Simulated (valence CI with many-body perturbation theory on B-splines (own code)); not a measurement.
## Og2+: electric-dipole lines

Calculated by relativistic CI+MBPT: six valence electrons over a frozen Dirac-Fock core [Rn] 5f14 6d10, radial functions for each j: 9 s, 9 p, 8 d, 6 f, 3 g, 1 h, with the one-electron correlation potential Σ1 (screened to all orders), the two-electron term Σ2, the three-electron term Σ3, Breit, model QED; selected single and double excitations, second order for the rest, scaled by the run's own slope (own B-spline code, finite nucleus).

No measured levels were compared; by estimate levels hold to about 250 cm⁻¹ or 0.2 % of their energy and the worst to 1 %, as in measured heavy ions of charge 2 to 7. Among the levels kept, up to 490 cm⁻¹ of a level comes from second order outside the variational space, and about a tenth of that is noise between levels of different J, which matters for small intervals. The start configuration was taken from a lighter ion of the sequence.

Lines 1 to 50 of 102 in falling wavelength, among levels below 15.835 eV, chosen from the strongest by gf and those to the six lowest levels. Wavelengths and rates use the calculated energies, so an error of 200 cm⁻¹ moves a line at 2972 nm by 5.9 % and its rate by three times that or more. Electric multipoles are in the length gauge, E1 and E2 with the static RPA response of the core. Weak lines are less certain than strong ones. Lines between different terms over intervals too small for the method are left out, as are lines whose strength nearly cancels. The highest levels of a list are the least certain.

Levels are named by their leading jj configuration (3d3/2^4 stands for four electrons in 3d with j = 3/2), which in mixed levels can hold well under half, so a name can repeat and another be missing.

```csv
λ vac (nm),Upper,Lower,A (s⁻¹),log gf,Branch %
2972,(7s^2 7p1/2 7p3/2^3) J=1,(7s^2 7p1/2^2 7p3/2 7d3/2) J=2,1.93e+03,-3.12,0.1
2728,(7s^2 7p1/2^2 7p3/2 7d5/2) J=3,(7s^2 7p1/2^2 7p3/2 8p1/2) J=2,3.91e+04,-1.52,0.0
2676,(7s^2 7p1/2 7p3/2^3) J=2,(7s^2 7p1/2^2 7p3/2 7d3/2) J=1,3.62e+01,-4.71,0.0
2518,(7s^2 7p1/2^2 7p3/2 7d5/2) J=2,(7s^2 7p1/2 7p3/2^3) J=1,1.17e+03,-3.26,0.0
2034,(7s^2 7p1/2^2 7p3/2 8p1/2) J=1,(7s^2 7p1/2^2 7p3/2 7d3/2) J=1,6.61e+05,-0.91,0.4
2004,(7s^2 7p1/2 7p3/2^3) J=2,(7s^2 7p1/2^2 7p3/2 7d3/2) J=3,1.79e+05,-1.27,0.8
1987,(7s^2 7p1/2^2 7p3/2 8p1/2) J=1,(7s^2 7p1/2^2 7p3/2 7d3/2) J=0,2.68e+05,-1.32,0.2
1828,(7s^2 7p1/2^2 7p3/2 7d5/2) J=3,(7s^2 7p1/2 7p3/2^3) J=2,4.42e+04,-1.81,0.0
1805,(7s^2 7p1/2^2 7p3/2 8p1/2) J=2,(7s^2 7p1/2^2 7p3/2 7d3/2) J=1,1.37e+05,-1.48,0.1
1519,(7s^2 7p1/2^2 7p3/2 7d5/2) J=1,(7s^2 7p1/2^2 7p3/2 8p1/2) J=2,1.25e+05,-1.89,0.0
1472,(7s^2 7p1/2^2 7p3/2 8p1/2) J=2,(7s^2 7p1/2^2 7p3/2 7d3/2) J=3,2.35e+06,-0.42,1.8
1388,(7s^2 7p1/2 7p3/2^3) J=2,(7s^2 7p1/2^2 7p3/2 7d3/2) J=2,4.13e+05,-1.22,1.9
1388,(7s^2 7p1/2^2 7p3/2 7d5/2) J=1,(7s^2 7p1/2^2 7p3/2 8p1/2) J=1,5.30e+03,-3.34,0.0
1193,(7s^2 7p1/2^2 7p3/2 8p1/2) J=1,(7s^2 7p1/2^2 7p3/2 7d3/2) J=2,3.68e+06,-0.63,2.1
1193,(7s^2 7p1/2^2 7p3/2 7d5/2) J=1,(7s^2 7p1/2 7p3/2^3) J=2,1.43e+04,-3.04,0.0
1110,(7s^2 7p1/2^2 7p3/2 8p1/2) J=2,(7s^2 7p1/2^2 7p3/2 7d3/2) J=2,2.13e+06,-0.71,1.6
1023,(7s^2 7p1/2^2 7p3/2 8p3/2) J=1,(7s^2 7p1/2^2 7p3/2 7d5/2) J=1,1.09e+06,-1.29,0.1
877.5,(7s^2 7p1/2^2 7p3/2 8p3/2) J=2,(7s^2 7p1/2^2 7p3/2 7d5/2) J=1,2.00e+06,-0.94,0.3
818.1,(7s^2 7p1/2^2 7p3/2 7d5/2) J=1,(7s^2 7p1/2 7p3/2^3) J=1,5.83e+03,-3.76,0.0
804.4,(7s^2 7p1/2^2 7p3/2 8p3/2) J=3,(7s^2 7p1/2^2 7p3/2 7d5/2) J=3,1.86e+06,-0.90,0.3
698.7,(7s^2 7p1/2^2 7p3/2 8p3/2) J=2,(7s^2 7p1/2^2 7p3/2 7d5/2) J=3,3.05e+07,0.05,4.9
685.7,(7s^2 7p1/2^2 7p3/2 8p3/2) J=0,(7s^2 7p1/2^2 7p3/2 7d5/2) J=1,6.60e+07,-0.33,22.5
596.7,(6f5/2 7s^2 7p1/2^2 7p3/2) J=3,(7s^2 7p1/2^2 7p3/2 7d5/2) J=3,3.37e+05,-1.90,0.2
568.3,(6f5/2 7s^2 7p1/2^2 7p3/2) J=2,(7s^2 7p1/2^2 7p3/2 7d5/2) J=1,5.68e+05,-1.86,0.3
562.8,(7s^2 7p1/2^2 7p3/2 8p3/2) J=3,(7s^2 7p1/2^2 7p3/2 7d5/2) J=2,2.26e+04,-3.12,0.0
554.7,(7s^2 7p1/2^2 7p3/2 8p3/2) J=1,(7s^2 7p1/2^2 7p3/2 7d5/2) J=2,4.07e+07,-0.25,5.6
543.7,(7s^2 7p1/2 7p3/2^3) J=1,(7s^2 7p1/2^2 7p3/2 8s) J=1,6.71e+03,-4.05,0.4
541.3,(6f5/2 7s^2 7p1/2^2 7p3/2) J=1,(7s^2 7p1/2^2 7p3/2 7d5/2) J=1,1.17e+06,-1.81,0.5
536.1,(6f5/2 7s^2 7p1/2^2 7p3/2) J=4,(7s^2 7p1/2^2 7p3/2 7d5/2) J=3,3.20e+06,-0.91,1.6
508.9,(7s^2 7p1/2^2 7p3/2 8p3/2) J=2,(7s^2 7p1/2^2 7p3/2 7d5/2) J=2,2.60e+07,-0.30,4.2
487.5,(6f5/2 7s^2 7p1/2^2 7p3/2) J=2,(7s^2 7p1/2^2 7p3/2 7d5/2) J=3,1.21e+06,-1.67,0.6
480.1,(7s^2 7p1/2^2 7p3/2 8p3/2) J=3,(7s^2 7p1/2^2 7p3/2 7d5/2) J=4,9.10e+07,0.34,12.7
470.7,(6f7/2 7s^2 7p1/2^2 7p3/2) J=3,(7s^2 7p1/2^2 7p3/2 7d5/2) J=3,1.06e+07,-0.61,5.5
469.8,(7s^2 7p1/2 7p3/2^3) J=1,(7s^2 7p1/2^2 7p3/2 8s) J=2,1.70e+06,-1.77,98.7
456.7,(7s^2 7p1/2^2 7p3/2 8p3/2) J=1,(7s^2 7p1/2^2 7p3/2 7d3/2) J=1,7.53e+06,-1.15,1.0
454.3,(7s^2 7p1/2^2 7p3/2 8p3/2) J=1,(7s^2 7p1/2^2 7p3/2 7d3/2) J=0,7.46e+06,-1.16,1.0
452.6,(6f5/2 7s^2 7p1/2^2 7p3/2) J=3,(7s^2 7p1/2^2 7p3/2 7d5/2) J=2,5.72e+05,-1.91,0.3
449.8,(7s^2 7p1/2 7p3/2^3) J=2,(7s^2 7p1/2^2 7p3/2 8s) J=1,8.82e+06,-0.87,40.4
436.8,(7s^2 7p1/2^2 7p3/2 8p3/2) J=3,(7s^2 7p1/2^2 7p3/2 7d3/2) J=3,2.58e+07,-0.29,3.6
431.4,(6f7/2 7s^2 7p1/2^2 7p3/2) J=2,(7s^2 7p1/2^2 7p3/2 7d5/2) J=1,8.37e+07,0.07,33.4
427.1,(7s^2 7p1/2^2 7p3/2 8p1/2) J=1,(7s^2 7p1/2^2 7p3/2 8s) J=1,3.69e+07,-0.52,20.9
425.2,(7s^2 7p1/2^2 7p3/2 8p3/2) J=2,(7s^2 7p1/2^2 7p3/2 7d3/2) J=1,2.75e+06,-1.43,0.4
416.0,(7s^2 7p1/2^2 7p3/2 8p1/2) J=2,(7s^2 7p1/2^2 7p3/2 8s) J=1,4.27e+07,-0.26,32.5
410.1,(6f7/2 7s^2 7p1/2^2 7p3/2) J=4,(7s^2 7p1/2^2 7p3/2 7d5/2) J=3,1.19e+08,0.43,83.3
403.7,(7s^2 7p1/2^2 7p3/2 8p3/2) J=2,(7s^2 7p1/2^2 7p3/2 7d3/2) J=3,4.11e+06,-1.30,0.7
398.4,(7s^2 7p1/2^2 7p3/2 8p3/2) J=3,(7s^2 7p1/2^2 7p3/2 7d3/2) J=2,1.68e+06,-1.55,0.2
398.0,(7s^2 7p1/2 7p3/2^3) J=2,(7s^2 7p1/2^2 7p3/2 8s) J=2,1.24e+07,-0.83,56.9
397.5,(6f5/2 7s^2 7p1/2^2 7p3/2) J=3,(7s^2 7p1/2^2 7p3/2 7d5/2) J=4,1.12e+06,-1.73,0.6
394.2,(7s^2 7p1/2^2 7p3/2 8p3/2) J=1,(7s^2 7p1/2^2 7p3/2 7d3/2) J=2,3.01e+07,-0.68,4.1
386.9,(6f5/2 7s^2 7p1/2^2 7p3/2) J=2,(7s^2 7p1/2^2 7p3/2 7d5/2) J=2,1.74e+07,-0.71,8.2
```

**Question.** How does gf follow from A for the line at 1987 nm?

**Answer.** gf = 1.4992 × (2J+1)_upper × A / σ², with σ = 5031 cm⁻¹ and 2J+1 = 3: gf = 0.0477.

Timing: the run behind this took 21 min of wall time on one thread of Intel Xeon at 2.3 GHz. The host was shared with other jobs, which can slow a run.
